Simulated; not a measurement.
C₃H₁₀N (SMILES CC[NH2+]C), charge +1, singlet, at a GFN2-xTB geometry; the program with BLYP/6-31G.

A correct input:

The input:
Input:
```yaml
crystal:
  periodic: [false, false, false]
  atoms:
    - {symbol: C, position_ang: [1.21296475, -0.43505659, 1.05745699]}
    - {symbol: C, position_ang: [0.49340484, 0.73006851, 0.40560672]}
    - {symbol: N, position_ang: [-0.22912828, 0.30572748, -0.83364535]}
    - {symbol: C, position_ang: [-1.42679703, -0.52369353, -0.58580884]}
    - {symbol: H, position_ang: [1.90138003, -0.91149101, 0.36319589]}
    - {symbol: H, position_ang: [1.79585188, -0.06458150, 1.89576360]}
    - {symbol: H, position_ang: [0.52350240, -1.17871165, 1.44533444]}
    - {symbol: H, position_ang: [1.21504360, 1.49985744, 0.12601840]}
    - {symbol: H, position_ang: [-0.23433377, 1.16776361, 1.09065133]}
    - {symbol: H, position_ang: [0.42852521, -0.22443572, -1.42056931]}
    - {symbol: H, position_ang: [-0.51217892, 1.14132391, -1.35893829]}
    - {symbol: H, position_ang: [-2.12795182, 0.01940297, 0.04481675]}
    - {symbol: H, position_ang: [-1.91645003, -0.76834228, -1.52611082]}
    - {symbol: H, position_ang: [-1.14692605, -1.44878838, -0.08817373]}
basis:
  gaussian:
    orbitals: 6-31G
hamiltonian:
  xc: blyp
total_charge: 1
```

It converges to -174.69931 Eh.

Edit:
Input:
```diff
   gaussian:
-    orbitals: 6-31G
+  orbitals: 6-31G
 hamiltonian:
```

Predict the outcome of the edited job.

The block under gaussian lost its indent. The program stops before any SCF cycle: `Error: YAML parse error: error: line 19 column 11: 'gaussian:' is empty; name the basis at 'orbitals', or remove the key`.

Edit:
```diff
-    - {symbol: H, position_ang: [1.21504360, 1.49985744, 0.12601840]}
+    - {symbol: H, position_ang: [0.70989647, 0.96100519, 0.32173022]}
```

What happens when this is run?

Two atoms were placed far too close. The run ends without an error, but with the wrong result: -171.79372 Eh against -174.69931 Eh for the correct input (2.91 Eh).

Edit:
```diff
 crystal:
-  periodic: [false, false, false]
+  periodic: [true, true, true]
   atoms:
```

Predict the outcome of the edited job.

periodic was left true beside a Gaussian basis. The program stops before any SCF cycle: `Error: YAML parse error: error: line 2 column 3: crystal: missing field 'lattice' (a structure is typed as 'lattice' and 'atoms', a molecule's as 'atoms' in Å alone, or read from a run's directory, 'checkpoint')`.

Edit:
```diff
   xc: blyp
-total_charge: 1
+total_charge: 2
```

What does the program do after this edit?

The charge was typed as 2. The run ends without an error, but with the wrong result: -174.07688 Eh against -174.69931 Eh for the correct input (390.6 kcal/mol). Signs: <S^2> 0.75 in place of 0.00.
